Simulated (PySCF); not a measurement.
# Polarisability and C₆ of Sg⁷²⁺ (seaborgium, charge +72)

[Ar] 3d10 4s2 4p4, high-spin 3P determinant. Computed with PySCF 2.14 in an even-tempered Gaussian basis (17 s from 13 bohr⁻², ratio 2.5; 11 p from 17 bohr⁻², ratio 2.5; 7 d from 30 bohr⁻², ratio 2.5; 4 f from 81 bohr⁻², ratio 2.7; 4 g from 120 bohr⁻², ratio 2.7), with no relativity, point nucleus. Coupled (time-dependent) response in atomic units; α is the mean over directions.

```csv
method,mean α (bohr³),"α xx, yy, zz",C₆ (like pair),S(−4)
UHF,0.01132,"0.01333, 0.007310, 0.01333",0.001031,0.0001907
PBE0,0.01115,"0.01305, 0.007371, 0.01305",0.001009,0.0001879
```

S(−4) is the Cauchy moment in α(ω) = α(0) + S(−4) ω² + …

Spin-orbit coupling is absent.

α(iu) at PBE0:

| u (hartree) | α(iu) (bohr³) |
| --- | --- |
| 0 | 0.01115 |
| 1.00 | 0.01097 |
| 2.00 | 0.01048 |
| 4.00 | 0.009099 |
| 6.00 | 0.007717 |
| 8.00 | 0.006532 |
| 10.0 | 0.005550 |
| 15.0 | 0.003808 |
| 20.0 | 0.002770 |
| 30.0 | 0.001732 |
| 50.0 | 0.001031 |

A single London oscillator, α(iu) = α/(1 + u²/ω²), gives C₆ = (3/4) ω α². Matching the computed C₆ needs ω = 4 × 0.001009 / (3 × 0.01115²) = 10.8 hartree.

For an ion, C₆ is the dispersion term alone; charge-induced terms of lower order in 1/R come first.

The components differ because the open shell of this determinant is not spherical; for a pure term their mean is the scalar polarisability.

A non-relativistic calculation at this Z misses sizeable relativistic shifts. Spin-orbit coupling is strong in this species (close to jj coupling), so the high-spin LS determinant is a model state, not a physical level.
